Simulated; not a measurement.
A set of 12 reactions (group exchange), with CCSD(T)/CBS values in kJ/mol:

```csv
reaction,ΔE
`C=C[SiH2]O[SiH](F)F` + `CC(C)C=N` → `C=C[SiH2]C=N` + `CC(C)O[SiH](F)F`,182.6
`[BH2][AlH][O]C` + `CN([SiH3])CF` → `[BH2][AlH][N](C)[SiH3]` + `COCF`,42.4
`C#[C][Al]([NH2])[NH2]` + GeH₄ → `C#[C][GeH3]` + `[NH2][AlH][NH2]`,49.5
`FB(CCl)[SiH2]S` + `CCOC=O` → `O=COC[SiH2]S` + `CB(F)CCl`,-43.4
`F[SiH](Cl)C#[C][GeH3]` + `NC=O` → `NC(=O)[SiH](F)Cl` + `C#[C][GeH3]`,54.8
`B[SiH2][SiH3]` + `[CH3][GaH2]` → `[SiH3][SiH2][CH2][GaH2]` + BH₃,-19.9
`[CH3][Ge]([CH3])([CH3])[CH3]` + `N#CC=O` → `[CH3][Ge]([CH3])([CH3])[C]#N` + `CC=O`,-73.8
`C[S][Ga]([F])[F]` + CH₄ → `C[S][Ga]([CH3])[F]` + H–F,77.6
`OBCCCl` + `C=CCCO` → `OBCCO` + `C=CCCCl`,3.6
`F[SiH2]OC[SeH]` + `[F][InH][Cl]` → `[F][In]([Cl])[SeH]` + `CO[SiH2]F`,-145.5
`F[SiH2]O[SiH2]Cl` + `O=CCO` → `OC[SiH2]Cl` + `O=CO[SiH2]F`,121.3
`B[SiH2][SiH](C)F` + `CCF` → `B[SiH2]C` + `C[SiH](F)CF`,-4.5
```

Gas-phase electronic energies from the program, PBE0-D4/def2-TZVP geometries. CBS: MP2 limit from def2 TZ/QZ plus the TZ coupled-cluster correction, frozen cores. This one scheme is used for every species. Functionals use def2-TZVPP. def2 core potentials past Kr. For Ga, Ge, In, Se outer-core shells are correlated without core-valence functions, which leaves a few kJ/mol of doubt a bond. Scalar relativity is left out up to krypton. One conformer a species, not always the lowest.

Give the mean, mean absolute and largest difference (level minus CCSD(T)/CBS, kJ/mol) for: PBE-D4, r2SCAN-D4, PBE0-D4, ωB97X-V, B2PLYP, PBE, PBE0, HF/def2-TZVPP, CCSD/def2-TZVPP, HF/def2-QZVPP, SCS-MP2/def2-QZVPP, HF/CBS(def2), MP2/CBS(def2), CCSD/CBS(def2). (An estimate is asked.)

The program gave:
| level | mean | mean absolute | largest |
| --- | --- | --- | --- |
| PBE-D4 | 1.5 | 9.1 | -22.2 |
| r2SCAN-D4 | 2.7 | 5.2 | 15.9 |
| PBE0-D4 | 1.3 | 4.9 | -12.8 |
| ωB97X-V | 0.5 | 4.4 | 14.7 |
| B2PLYP | 1.3 | 3.6 | 17.2 |
| PBE | 1.4 | 9.2 | -22.1 |
| PBE0 | 1.2 | 5.0 | 14.5 |
| HF/def2-TZVPP | 1.1 | 9.9 | 32.3 |
| CCSD/def2-TZVPP | 1.0 | 2.0 | 10.0 |
| HF/def2-QZVPP | 1.5 | 10.8 | 34.4 |
| SCS-MP2/def2-QZVPP | 0.5 | 4.0 | 10.6 |
| HF/CBS(def2) | 1.5 | 10.9 | 34.7 |
| MP2/CBS(def2) | -0.4 | 3.7 | 9.1 |
| CCSD/CBS(def2) | 0.1 | 1.8 | 4.1 |

The largest T1 diagnostic in the set is 0.016, for `NC=O` (customary mark 0.02).

CCSD(T)/CBS is a level of theory with its own doubt, and the functionals carry their triple-zeta basis error, so these figures describe this set and don't rank the functionals.

Wall-clock times of runs on species here (2 to 17 atoms): PBE-D4/def2-TZVPP single point (47 runs), 0.2 to 8.6 s each on 2 to 4 threads, plus one NVIDIA H100 GPU for 4 of the runs; CCSD(T)/def2-QZVPP single point (5 runs), 0.75 s to 8.8 min each on 2 to 4 threads; MP2/def2-QZVPP single point (40 runs), 3.3 to 37 s each on 2 to 4 threads, plus one NVIDIA H100 GPU for 6 of the runs; CCSD(T)/def2-TZVPP single point (47 runs), 0.25 s to 15 min each on 2 to 4 threads, plus one NVIDIA H100 GPU for 6 of the runs. They ran on various AMD EPYC, Arm Neoverse and Intel Xeon processors (where recorded). Some hosts and some GPUs were shared with other jobs. The program was a development build.
